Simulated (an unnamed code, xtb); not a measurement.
One start, two levels: H9Si4 (intended: SMILES [SiH3][Si]([SiH3])[SiH3]), bond Si3-H8 stretched by 0.9 A.

```xyz
13

Si    -2.0127    -0.1318     0.9803
Si    -0.0933    -0.2752    -0.3076
Si     0.5316     1.6925    -1.3546
Si     1.5981    -1.6684     0.4467
H     -3.2218    -0.2363     0.1539
H     -2.1528     1.1257     1.7259
H     -2.0905    -1.2064     1.9763
H     -1.0957     2.3585    -2.9391
H      1.7992     1.5422    -2.0749
H      0.7047     2.8529    -0.4685
H      2.9275    -1.0519     0.3844
H      1.6840    -2.8917    -0.3577
H      1.4213    -2.1098     1.8344
```
Charge 0, spin multiplicity 2.

With GFN2-xTB in xtb 6.7.1 the first stationary point (minimum) lies 41.4 kcal/mol below the start; the intended bonds are there; point group Cs where the optimisation stopped, but very nearly C3v (the soft silyl torsions are left slightly off).

What does B3LYP (VWN5)/def2-TZVP, unrestricted (unnamed code) give from the same start?

The same connectivity: the first stationary point (minimum) lies 55.0 kcal/mol below the start; the intended bonds are there; point group C3v.
Distances (Å): Si1–Si2 2.340, Si1–H5 1.484, Si1–H6 1.487, Si1–H7 1.484, Si2–Si3 2.341, Si2–Si4 2.341, Si3–H8 1.484, Si3–H9 1.484, Si3–H10 1.487, Si4–H11 1.484, Si4–H12 1.484, Si4–H13 1.487; angles (°): Si2–Si1–H5 109.7, Si2–Si1–H6 112.1, Si2–Si1–H7 109.7, H5–Si1–H6 108.2, H5–Si1–H7 108.9, H6–Si1–H7 108.2, Si1–Si2–Si3 116.2, Si1–Si2–Si4 116.3, Si3–Si2–Si4 116.3, Si2–Si3–H8 109.7, Si2–Si3–H9 109.7, Si2–Si3–H10 112.1, H8–Si3–H9 108.9, H8–Si3–H10 108.2 (the first ones only). GFN2-xTB: This xTB method has no spin polarisation; the multiplicity only sets the occupations.
B3LYP (VWN5): <S²> = 0.75. Bonds are judged by distance (1.2 times the sum of covalent radii, 1.32 for bridging hydrogen, 1.5 where pieces are held stiffly; atoms across a flat four-ring of two O, N, S or halogen bridges, and doubly bridged s-block atoms, are not joined).
